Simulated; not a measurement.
One start relaxed at several levels (unnamed code in def2-TZVP; correlated levels with the program's default frozen cores; the program runs unrestricted): HO (charge +1), multiplicity 3.

```xyz
2

O      0.5237     0.0099    -0.0153
H     -0.5237    -0.0099     0.0153
```
Charge +1, spin multiplicity 3.

MP2 started from a stationary point reached with r2SCANh/def2-TZVP; CCSD(T) started from a stationary point reached with r2SCANh/def2-TZVP. Bonds are judged by distance (1.2 times the sum of covalent radii, 1.32 for bridging hydrogen, 1.5 where pieces are held stiffly; atoms across a flat four-ring of two O, N, S or halogen bridges, and doubly bridged s-block atoms, are not joined).

The multiplicity alone is fixed; the levels may sit in different spatial states.

```csv
level,first stationary point,lowering from it (kcal/mol),final structure,point group,O–H bonds (Å),lowest mode (cm⁻¹),"rough cost (core-s, shared machine)"
r2SCANh,minimum,0.0,same bonds,C∞v,1.034,3095,7
CAM-B3LYP,minimum,0.0,same bonds,C∞v,1.040,3050,5
MP2,minimum,0.0,same bonds,C∞v,1.029,3184,4 (from a pre-relaxed start)
CCSD(T),minimum,0.0,same bonds,C∞v,1.036,3099,20 (from a pre-relaxed start)
```

No other multiplicity that converged ends lower.
r2SCANh, CAM-B3LYP: At the end point <S²> = 2.01.
MP2, CCSD(T): At the end point <S²> of the reference = 2.01.
